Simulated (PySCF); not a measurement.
An unknown gives this computed stick spectrum. Method used: PySCF 2.14.0, density-fitted response routines, TDDFT B3LYP/def2-SVPD, vertical, gas phase, core orbitals frozen in the response. Geometries: GFN2-xTB, one conformer each.

| state | λ (nm) | f |
| --- | --- | --- |
| S1 | 172.0 | 0.0043 |
| S2 | 163.9 | 0.0085 |
| S3 | 160.5 | 0.0048 |
| S4 | 155.2 | 0.010 |
| S5 | 153.7 | 0.0026 |
| S6 | 147.5 | 0.0033 |
| S7 | 145.5 | 0.0071 |
| S8 | 144.4 | 0.0048 |

Triplets computed (Tamm–Dancoff): 6.92, 7.45, 7.50 eV.

Question: Which candidate is it? All have the formula C5H7F3O.
A. `C=C(CO)C(F)(F)CF`
B. `FC(F)[C@@H]1CO[C@H](F)C1`
C. `O([C@H]1[C@H](C)[C@H]1F)C(F)F`
D. `CO[C@H](C)C(F)=C(F)F`
E. `COCCC(F)=C(F)F`

Answer: C. Its S1 lies at 7.21 eV; the nearest of the others has S1 at 7.66 eV. S1 is HOMO→LUMO (84%), HOMO→LUMO+1 (13%). Löwdin shares by element: HOMO carbon 38% or more, oxygen 20%, fluorine 15% or more (atoms not listed hold the other 27%); LUMO carbon 28% or more, hydrogen 15% or more, fluorine 10% or more (atoms not listed hold the other 48%). At the same level the other candidates give, for their lowest levels:
- `CO[C@H](C)C(F)=C(F)F`: 192 nm (f 0.011); 187 nm (f 0.010); 179 nm (f 0.010); 175 nm (f 0.001); 167 nm (f 0.221); T1 4.54 eV; HOMO -7.44, LUMO -0.07 eV
- `C=C(CO)C(F)(F)CF`: 201 nm (f 0.008); 180 nm (f 0.070); 174 nm (f 0.004); 172 nm (f 0.205); 165 nm (f 0.011); T1 4.44 eV; HOMO -8.22, LUMO -1.13 eV
- `FC(F)[C@@H]1CO[C@H](F)C1`: 162 nm (f 0.001); 147 nm (f 0.010); 146 nm (f 0.011); 145 nm (f 0.011); 142 nm (f 0.002); T1 7.55 eV; HOMO -8.47, LUMO 0.16 eV
- `COCCC(F)=C(F)F`: 198 nm (f 0.012); 185 nm (f 0.012); 179 nm (f 0.077); 179 nm (f 0.003); 174 nm (f 0.007); T1 4.55 eV; HOMO -7.01, LUMO 0.11 eV

Conformer computed: `[CH3:1][C@@H:2]1[C@@H:3]([F:4])[C@H:5]1[O:6][CH:7]([F:8])[F:9]`: C3–C5–O6–C7 -72°, C5–O6–C7–F8 -68°.

Without π bonds the low states are Rydberg-like; a valence basis with one diffuse set may place them up to an eV too high.

Run times: 5 timed runs behind this (TDDFT B3LYP/def2-SVPD; inputs of 16 atoms) needed 1.7 to 1.9 min of wall time each (median 1.7 min), on one thread of Arm Neoverse N1 (where recorded). Some hosts were shared, so the times are rough.
